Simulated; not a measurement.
Gas-phase electronic energies from the program, PBE0-D4/def2-TZVP geometries. CCSD(T)/CBS is the MP2 limit (def2-TZVPP, def2-QZVPP) plus CCSD(T) − MP2 in def2-TZVPP, frozen cores. Functionals use def2-TZVPP. Elements past krypton have def2 core potentials. For Hf, Se outer-core shells are correlated without core-valence functions, which leaves a few kJ/mol of doubt a bond. Scalar relativity is left out up to krypton. One conformer a species, not always the lowest.

Reaction (formal exchange of groups at the Se–Hf bond): `[Cl][Hf]([Cl])([Cl])[SeH]` + `CC(=N)S` → `CC(=N)[SeH]` + `[SH][Hf]([Cl])([Cl])[Cl]`

| level | ΔE (kcal/mol) | difference from CCSD(T)/CBS |
| --- | --- | --- |
| revPBE-D4 | 1.1 | -1.0 |
| r2SCAN-D4 | 1.5 | -0.6 |
| r2SCANh-D4 | 1.7 | -0.4 |
| r2SCAN0-D4 | 2.1 | 0.0 |
| BHLYP-D4 | 2.1 | 0.0 |
| B2PLYP | 1.6 | -0.5 |
| PBE | 1.4 | -0.7 |
| revPBE | 1.1 | -1.0 |
| PBE0 | 2.0 | -0.1 |
| BHLYP | 2.1 | 0.0 |
| RPA@PBE/def2-TZVPP | 1.2 | -0.9 |
| HF/def2-SVP | 1.9 | -0.2 |
| MP2/def2-TZVPP | 1.6 | -0.5 |
| CCSD/def2-TZVPP | 1.5 | -0.6 |
| CCSD(T)/def2-TZVPP | 1.4 | -0.7 |
| MP2/CBS(def2) | 2.3 | 0.2 |
| CCSD(T)/CBS | 2.1 | 0 |

Largest T1 diagnostic among the species: 0.014.

In def2-TZVPP, CCSD(T) changes the Hartree–Fock value by −1.2 kcal/mol (the triples alone add −0.1 kcal/mol) and MP2 changes it by −0.9 kcal/mol. From BLYP to BHLYP (50 % exact exchange), in def2-TZVPP and without D4, ΔE moves by +1.3 kcal/mol.

CCSD(T)/CBS has its own doubt, a few kJ/mol and more with outer-core shells, so smaller differences from it don't rank the levels.

Wall times of runs on species here (6 to 9 atoms): revPBE-D4/def2-TZVPP single point (4 runs), 1 to 2.5 s each; r2SCAN-D4/def2-TZVPP single point (4 runs), 1.9 to 7.5 s each; r2SCAN0-D4/def2-TZVPP single point (4 runs), 1.8 to 9 s each; PBE0-D4/def2-TZVP vibrational analysis (4 runs), 47 s to 2.4 min each. They ran on 2 to 4 threads of various AMD EPYC, Arm Neoverse and Intel Xeon processors. The hosts were shared, so the times are rough. The program was a development build.
